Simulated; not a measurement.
Ionisation ladder of nitrogen, from N to N6+. Each ion is in the ground configuration listed by NIST, and IE = E(next ion) - E(this ion), with E = 0 for the bare nucleus. Method: scalar-relativistic Kohn-Sham, PBE, spin-polarised, spherical densities, finite nucleus; open shells are filled with parallel spins first; Fermi nuclear charge, rms radius 2.5582 fm; computed with a radial shooting solver on a logarithmic mesh with Libxc functionals.

| species | configuration | E (hartree) | IE, Delta-SCF (eV) | IE, NIST (eV) | kind | error (eV) |
|---|---|---|---|---|---|---|
| N | [He] 2s2 2p3 | -54.56778 | 14.904 | 14.534 | exp. | +0.370 |
| N+ | [He] 2s2 2p2 | -54.02007 | 30.078 | 29.601 | semi-emp. | +0.477 |
| N2+ | [He] 2s2 2p1 | -52.91472 | 47.667 | 47.445 | semi-emp. | +0.222 |
| N3+ | [He] 2s2 | -51.16299 | 76.493 | 77.474 | exp. | -0.980 |
| N4+ | [He] 2s1 | -48.35192 | 98.433 | 97.890 | exp. | +0.543 |
| N5+ | [He] | -44.73458 | 551.23 | 552.07 | theory | -0.8 |
| N6+ | 1s1 | -24.47719 | 666.06 | 667.05 | theory | -1.0 |

Reference values: NIST Atomic Spectra Database (exp. = measured, semi-emp. = semi-empirical, theory = theoretical value adopted there). The ionisation energy per charge of the ion left behind rises most, in proportion, at N5+ ([He]), from 19.687 to 91.872 eV. Against the entries that are not theoretical the mean signed error is +0.8 % and the largest +2.5 %. Open shells are spherical and high-spin; term and fine-structure splittings are not resolved.

Run times: 7 timed runs behind this took 0.03 to 3.5 s of wall time each (median 0.07 s), on one thread (processor not recorded).
